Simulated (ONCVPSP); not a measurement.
## astatine (At): ONCV pseudisation with PBEsol, scalar-relativistic reference atom.

| Item | Value |
| --- | --- |
| Element | astatine |
| Generator | ONCVPSP 4.0.1 |
| Type | optimised norm-conserving Vanderbilt (ONCV) |
| Functional | PBEsol |
| Relativity | scalar-relativistic |
| Frozen core | [Xe] 4f14 5d10 |
| Valence charge | 7 |
| Reference configuration | 6s2 6p2 (charge +3) |
| Partial waves | 6s: rc 1.55 bohr, ncon 4, nbas 7, qcut 5.3 1/bohr, 2 projectors, debl 3.5 Ha; 6p: rc 1.70 bohr, ncon 3, nbas 6, qcut 4.2 1/bohr, 3 projectors, debl 3.8 Ha; d scattering state at 0.35 Ha: rc 1.30 bohr, ncon 3, nbas 7, qcut 8.7 1/bohr, 2 projectors, debl 2.3 Ha |
| Local potential | polynomial inside 1.15 bohr (lpopt 5, dvloc0 0 Ha) |
| Core correction | polynomial model core, fcfact 0.2 |

All-electron outer shells of the reference configuration (PBEsol, scalar-relativistic, ld1.x):

```json
{"shell": "5p", "level (eV)": "-147.03", "outermost node (bohr)": "0.46", "outermost maximum (bohr)": "0.81"}
{"shell": "5d", "level (eV)": "-69.62", "outermost node (bohr)": "0.49", "outermost maximum (bohr)": "0.96"}
{"shell": "6s", "level (eV)": "-47.40", "outermost node (bohr)": "0.93", "outermost maximum (bohr)": "1.68"}
{"shell": "6p", "level (eV)": "-32.38", "outermost node (bohr)": "1.06", "outermost maximum (bohr)": "2.03"}
```

Question: Is a potential produced?

Answer: No. ONCVPSP 4.0.1 stopped with "ERROR pspot: first pseudo wave function has node, program will stop": the optimised pseudo-wave of the first projector has a node, so the radial equation cannot be inverted for a potential. It happened in the s channel.

Run time: the ONCVPSP run behind this lasted 0.26 s of wall time on one thread (processor not recorded).
